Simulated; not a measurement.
The numbers below are computed, except where a source is named.
Species: Cf+. Configuration: [Rn] 5f10 7s1. Code: a radial shooting solver on a logarithmic mesh with Libxc functionals. Model: scalar-relativistic Kohn-Sham, PBE, spin-polarised, spherical densities, finite nucleus; open shells are filled with parallel spins first (spin-orbit coupling, left out, can overturn this in heavy ions); Fermi nuclear charge, rms radius 5.84 fm (estimated from 0.836 A^(1/3) + 0.57 fm); hard spherical wall at 15 bohr.

Unscreened Slater integrals over Kohn-Sham orbitals (cm^-1). They are taken over the spin-up orbitals. Empty in this configuration: 6d.

integral,value
"F0(7s,7s)",55788
"F0(7s,5f)",70527
"G3(7s,5f)",4108.4
"F0(7s,6p)",68369
"G1(7s,6p)",7161.1
"F0(7s,6s)",70018
"G0(7s,6s)",2617.9
"F0(7s,6d)",59811
"G2(7s,6d)",25407
"F0(5f,5f)",170590
"F2(5f,5f)",83300
"F4(5f,5f)",53988
"F6(5f,5f)",39506
"F0(5f,6p)",135280
"F2(5f,6p)",59103
"G2(5f,6p)",39347
"G4(5f,6p)",28749
"F0(5f,6s)",158270
"G3(5f,6s)",49418
"F0(5f,6d)",85490
"F2(5f,6d)",24254
"F4(5f,6d)",12266
"G1(5f,6d)",13905
"G3(5f,6d)",9987.3
"G5(5f,6d)",7395.4
"F0(6p,6p)",119910
"F2(6p,6p)",65236
"F0(6p,6s)",132400
"G1(6p,6s)",80462
"F0(6p,6d)",82011
"F2(6p,6d)",34854
"G1(6p,6d)",35751
"G3(6p,6d)",22082
"F0(6s,6s)",151720
"F0(6s,6d)",85089
"G2(6s,6d)",15374
"F0(6d,6d)",66672
"F2(6d,6d)",33853
"F4(6d,6d)",21951

Derived for the open shells (J is the average intra-shell exchange parameter used in DFT+U). 5f: F4/F2 = 0.648, F6/F2 = 0.474, J = (286 F2 + 195 F4 + 250 F6)/6435 = 6873 cm^-1.

Cost: the calculation behind this took 0.48 s (wall time) on one thread (processor not recorded).
